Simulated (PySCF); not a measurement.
Isomers of C6H9NO2.

All values: PBE0/pcSseg-1 (PySCF) at GFN2-xTB geometries, gas phase, one conformer each.

(1) Rank by dipole moment, highest first.
A. `[CH3:1][C@@H:2]1[CH2:3][O:4][C@@H:5]([C:6]#[N:7])[CH2:8][O:9]1` with C1–C2–C3–O4 -176°, C2–C3–O4–C5 57°, C3–O4–C5–C6 -178°, O4–C5–C8–O9 57°
B. `[H]/[N:1]=[CH:2]\[C@H:3]1[CH2:4][O:5][CH2:6][CH2:7][C:8]1=[O:9]` with N1–C2–C3–C4 101°, C2–C3–C4–O5 180°, C3–C4–O5–C6 -62°, C4–O5–C6–C7 61°, O5–C6–C7–C8 -57°
C. `[CH3:1][O:2][C:3](=[O:4])[C@@H:5]1[CH:6]=[N:7][CH2:8][CH2:9]1` with C1–O2–C3–O4 0°, O2–C3–C5–C6 80°
D. `[CH2:1]=[C:2]([CH2:3][CH3:4])[C:5](=[O:6])[C:7]([NH2:8])=[O:9]` with C1–C2–C3–C4 -118°, C1–C2–C5–O6 31°, C2–C5–C7–N8 -164°, C5–C7–N8–H -174° and -7°
E. `[CH3:1][C:2](=[O:3])[C@@H:4]1[CH2:5][C@H:6]1[NH:7][CH:8]=[O:9]` with C1–C2–C4–C5 -156°, C5–C6–N7–C8 -161°, C6–N7–C8–O9 0°
F. `[CH2:1]=[CH:2][NH:3][C:4](=[O:5])/[CH:6]=[CH:7]/[O:8][CH3:9]` with C1–C2–N3–C4 180°, C2–N3–C4–O5 0°, N3–C4–C6–C7 180°, C6–C7–O8–C9 0°

(2) Rank by HOMO energy, highest first.
A. `[H]/[N:1]=[CH:2]\[C@H:3]1[CH2:4][O:5][CH2:6][CH2:7][C:8]1=[O:9]` with N1–C2–C3–C4 101°, C2–C3–C4–O5 180°, C3–C4–O5–C6 -62°, C4–O5–C6–C7 61°, O5–C6–C7–C8 -57°
B. `[CH3:1][C@@H:2]1[CH2:3][O:4][C@@H:5]([C:6]#[N:7])[CH2:8][O:9]1` with C1–C2–C3–O4 -176°, C2–C3–O4–C5 57°, C3–O4–C5–C6 -178°, O4–C5–C8–O9 57°
C. `[CH3:1][O:2][CH2:3]/[C:4]([C:5]#[N:6])=[CH:7]\[CH2:8][OH:9]` with C1–O2–C3–C4 -178°, O2–C3–C4–C5 120°, C4–C7–C8–O9 79°, C7–C8–O9–H -59°
D. `[CH2:1]=[CH:2][NH:3][C:4](=[O:5])/[CH:6]=[CH:7]/[O:8][CH3:9]` with C1–C2–N3–C4 180°, C2–N3–C4–O5 0°, N3–C4–C6–C7 180°, C6–C7–O8–C9 0°
E. `[CH2:1]=[CH:2][O:3]/[CH:4]=[CH:5]/[NH:6][C:7]([CH3:8])=[O:9]` with C1–C2–O3–C4 -179°, C2–O3–C4–C5 -179°, C4–C5–N6–C7 -179°, C5–N6–C7–C8 180°

(3) Rank by the lowest Hirshfeld charge on any atom, highest value first.
A. `[O:1]=[CH:2][NH:3][C@@H:4]1[CH:5]=[CH:6][C@@H:7]1[CH2:8][OH:9]` with O1–C2–N3–C4 3°, C2–N3–C4–C5 -129°, C6–C7–C8–O9 -46°, C7–C8–O9–H 58°
B. `[H]/[N:1]=[CH:2]\[C@H:3]1[CH2:4][O:5][CH2:6][CH2:7][C:8]1=[O:9]` with N1–C2–C3–C4 101°, C2–C3–C4–O5 180°, C3–C4–O5–C6 -62°, C4–O5–C6–C7 61°, O5–C6–C7–C8 -57°
C. `[CH2:1]=[C:2]([CH2:3][CH3:4])[C:5](=[O:6])[C:7]([NH2:8])=[O:9]` with C1–C2–C3–C4 -118°, C1–C2–C5–O6 31°, C2–C5–C7–N8 -164°, C5–C7–N8–H -174° and -7°
D. `[CH3:1][C@@H:2]1[CH2:3][O:4][C@@H:5]([C:6]#[N:7])[CH2:8][O:9]1` with C1–C2–C3–O4 -176°, C2–C3–O4–C5 57°, C3–O4–C5–C6 -178°, O4–C5–C8–O9 57°
E. `[H]/[N:9]=[C:8]1\[C@@H:5]([C:3]([O:2][CH3:1])=[O:4])[CH2:6][CH2:7]1` with C1–O2–C3–O4 -2°, O2–C3–C5–C6 180°
F. `[CH2:1]=[CH:2][O:3]/[CH:4]=[CH:5]/[NH:6][C:7]([CH3:8])=[O:9]` with C1–C2–O3–C4 -179°, C2–O3–C4–C5 -179°, C4–C5–N6–C7 -179°, C5–N6–C7–C8 180°

Answers

(1) E (5.76 D), F (4.80 D), A (4.26 D), B (3.54 D), C (2.16 D), D (1.10 D).

(2) E (-5.88 eV), D (-6.51 eV), A (-7.21 eV), B (-7.55 eV), C (-7.83 eV).

(3) D (-0.207 e), B (-0.228 e), E (-0.248 e), C (-0.263 e), F (-0.280 e), A (-0.294 e).

All values together:

```
                   SMILES  μ (D)  HOMO (eV)  LUMO (eV)  lowest IAO charge (e)  highest IAO charge (e)  lowest Hirshfeld charge (e)  highest Hirshfeld charge (e)
   [H]/N=C\[C@H]1COCCC1=O   3.54      -7.21      -0.91             -0.417 (N)              +0.386 (C)                   -0.228 (N)                    +0.165 (C)
[H]/N=C1/CC[C@@H]1C(=O)OC   2.11      -7.30      -0.49             -0.462 (O)              +0.520 (C)                   -0.248 (O)                    +0.212 (C)
     COC(=O)[C@@H]1C=NCC1   2.16      -7.54      -0.47             -0.466 (O)              +0.519 (C)                   -0.263 (O)                    +0.212 (C)
         C=CNC(=O)/C=C/OC   4.80      -6.51      -0.86             -0.513 (O)              +0.429 (C)                   -0.286 (O)                    +0.161 (C)
          COC/C(C#N)=C\CO   4.23      -7.83      -1.74             -0.549 (O)              +0.346 (H)                   -0.241 (O)                    +0.121 (H)
  O=CN[C@@H]1C=C[C@@H]1CO   4.37      -7.21      -0.31             -0.546 (O)              +0.350 (H)                   -0.294 (O)                    +0.155 (H)
         C=CO/C=C/NC(C)=O   4.90      -5.88      -0.06           -0.483 (C/O)              +0.438 (C)                   -0.280 (O)                    +0.179 (C)
 CC(=O)[C@@H]1C[C@H]1NC=O   5.76      -7.14      -0.56           -0.477 (C/O)              +0.393 (C)                   -0.280 (O)                    +0.170 (C)
   [H]/N=C\[C@H]1CCCOC1=O   5.84      -7.16      -0.38             -0.454 (O)              +0.517 (C)                   -0.251 (O)                    +0.208 (C)
       C=C(CC)C(=O)C(N)=O   1.10      -7.22      -2.27             -0.488 (N)              +0.388 (C)                   -0.263 (O)                    +0.165 (C)
 C[C@@H]1CO[C@@H](C#N)CO1   4.26      -7.55       0.21             -0.428 (C)              +0.165 (H)                   -0.207 (N)                    +0.086 (C)
```

Conformers: `[H]/[N:1]=[CH:2]\[C@H:3]1[CH2:4][O:5][CH2:6][CH2:7][C:8]1=[O:9]` with N1–C2–C3–C4 101°, C2–C3–C4–O5 180°, C3–C4–O5–C6 -62°, C4–O5–C6–C7 61°, O5–C6–C7–C8 -57°; `[H]/[N:9]=[C:8]1\[C@@H:5]([C:3]([O:2][CH3:1])=[O:4])[CH2:6][CH2:7]1` with C1–O2–C3–O4 -2°, O2–C3–C5–C6 180°; `[CH3:1][O:2][C:3](=[O:4])[C@@H:5]1[CH:6]=[N:7][CH2:8][CH2:9]1` with C1–O2–C3–O4 0°, O2–C3–C5–C6 80°; `[CH2:1]=[CH:2][NH:3][C:4](=[O:5])/[CH:6]=[CH:7]/[O:8][CH3:9]` with C1–C2–N3–C4 180°, C2–N3–C4–O5 0°, N3–C4–C6–C7 180°, C6–C7–O8–C9 0°; `[CH3:1][O:2][CH2:3]/[C:4]([C:5]#[N:6])=[CH:7]\[CH2:8][OH:9]` with C1–O2–C3–C4 -178°, O2–C3–C4–C5 120°, C4–C7–C8–O9 79°, C7–C8–O9–H -59°; `[O:1]=[CH:2][NH:3][C@@H:4]1[CH:5]=[CH:6][C@@H:7]1[CH2:8][OH:9]` with O1–C2–N3–C4 3°, C2–N3–C4–C5 -129°, C6–C7–C8–O9 -46°, C7–C8–O9–H 58°; `[CH2:1]=[CH:2][O:3]/[CH:4]=[CH:5]/[NH:6][C:7]([CH3:8])=[O:9]` with C1–C2–O3–C4 -179°, C2–O3–C4–C5 -179°, C4–C5–N6–C7 -179°, C5–N6–C7–C8 180°; `[CH3:1][C:2](=[O:3])[C@@H:4]1[CH2:5][C@H:6]1[NH:7][CH:8]=[O:9]` with C1–C2–C4–C5 -156°, C5–C6–N7–C8 -161°, C6–N7–C8–O9 0°; `[H]/[N:1]=[CH:2]\[C@H:3]1[CH2:4][CH2:5][CH2:6][O:7][C:8]1=[O:9]` with N1–C2–C3–C4 -162°, C2–C3–C4–C5 160°, C3–C4–C5–C6 -61°, C4–C5–C6–O7 58°, C5–C6–O7–C8 -28°; `[CH2:1]=[C:2]([CH2:3][CH3:4])[C:5](=[O:6])[C:7]([NH2:8])=[O:9]` with C1–C2–C3–C4 -118°, C1–C2–C5–O6 31°, C2–C5–C7–N8 -164°, C5–C7–N8–H -174° and -7°; `[CH3:1][C@@H:2]1[CH2:3][O:4][C@@H:5]([C:6]#[N:7])[CH2:8][O:9]1` with C1–C2–C3–O4 -176°, C2–C3–O4–C5 57°, C3–O4–C5–C6 -178°, O4–C5–C8–O9 57°.

Run times: 11 timed runs behind this (PBE0/pcSseg-1 NMR shielding; inputs of 18 atoms) took 25 to 97 s of wall time each (median 34 s), on one thread of various Arm Neoverse and Intel Xeon processors (where recorded). Some hosts were shared with other jobs.
